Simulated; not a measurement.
Species: the dubnium ion Db+. Configuration: [Rn] 5f14 6d2 7s2.

Method: Dirac Kohn-Sham, BLYP, spin-unpolarised, spherical densities, finite nucleus; open shells fill j = l - 1/2 first; Fermi nuclear charge, rms radius 5.96 fm (estimated from 0.836 A^(1/3) + 0.57 fm); computed with a radial shooting solver on a logarithmic mesh with Libxc functionals.

Energy parts (hartree):
total: -39720.5785
kinetic: 53127.0689
electron-nucleus: -106674.3620
Hartree: 14445.2310
exchange-correlation: -618.5164

Orbitals (lengths in bohr, moments of r in powers of bohr; <r^-3> diverges for s and p1/2; r(max) is where P^2 peaks; r(90%) holds 90 % of the orbital's charge):
| orbital | occ. | eigenvalue (hartree) | <1/r> | r(max) | <r^-3> | r(90%) |
|---|---|---|---|---|---|---|
| 1s1/2 | 2 | -5920.126 | 159.1 | 0.006218 | - | 0.0208 |
| 2s1/2 | 2 | -1166.660 | 41.68 | 0.03911 | - | 0.0729 |
| 2p1/2 | 2 | -1132.879 | 41.91 | 0.02654 | - | 0.0621 |
| 2p3/2 | 4 | -854.5730 | 26.61 | 0.03734 | 57780 | 0.0783 |
| 3s1/2 | 2 | -306.7058 | 14.85 | 0.1115 | - | 0.177 |
| 3p1/2 | 2 | -290.6029 | 14.82 | 0.1021 | - | 0.169 |
| 3p3/2 | 4 | -224.3172 | 10.75 | 0.1232 | 15220 | 0.199 |
| 3d3/2 | 4 | -199.0496 | 10.65 | 0.09368 | 2744 | 0.177 |
| 3d5/2 | 6 | -186.8491 | 9.961 | 0.09902 | 1929 | 0.185 |
| 4s1/2 | 2 | -84.26818 | 6.358 | 0.2470 | - | 0.368 |
| 4p1/2 | 2 | -76.59371 | 6.263 | 0.2417 | - | 0.367 |
| 4p3/2 | 4 | -58.21117 | 4.872 | 0.2809 | 4315 | 0.424 |
| 4d3/2 | 4 | -46.17329 | 4.703 | 0.2671 | 751.3 | 0.423 |
| 4d5/2 | 6 | -43.01608 | 4.459 | 0.2777 | 510.9 | 0.438 |
| 4f5/2 | 6 | -27.16026 | 4.233 | 0.2295 | 135.6 | 0.425 |
| 4f7/2 | 8 | -26.25863 | 4.141 | 0.2340 | 124.3 | 0.433 |
| 5s1/2 | 2 | -20.40187 | 2.912 | 0.4975 | - | 0.727 |
| 5p1/2 | 2 | -17.11603 | 2.804 | 0.5050 | - | 0.750 |
| 5p3/2 | 4 | -12.14184 | 2.264 | 0.5814 | 1159 | 0.868 |
| 5d3/2 | 4 | -7.34472 | 2.049 | 0.6088 | 176.6 | 0.955 |
| 5d5/2 | 6 | -6.62017 | 1.948 | 0.6319 | 117.4 | 0.996 |
| 6s1/2 | 2 | -3.35059 | 1.228 | 1.025 | - | 1.58 |
| 6p1/2 | 2 | -2.30656 | 1.107 | 1.096 | - | 1.75 |
| 6p3/2 | 4 | -1.47256 | 0.8720 | 1.309 | 178.1 | 2.15 |
| 5f5/2 | 6 | -1.20832 | 1.485 | 0.7160 | 19.30 | 1.38 |
| 5f7/2 | 8 | -1.08581 | 1.441 | 0.7311 | 17.17 | 1.43 |
| 7s1/2 | 2 | -0.48156 | 0.4316 | 2.554 | - | 4.24 |
| 6d3/2 | 2 | -0.40708 | 0.5783 | 1.734 | 12.45 | 3.44 |
| 6d5/2 | 0 | -0.35884 | 0.5352 | 1.852 | 7.514 | 3.71 |

The highest occupied level is 6d3/2 at -11.077 eV. The electron density at the nucleus is 1.879e+07 e/bohr^3. The density falls to 0.001 e/bohr^3 at r = 4.51 bohr.

Time and hardware: the calculation behind this took 0.23 s (wall time) on one thread (processor not recorded).
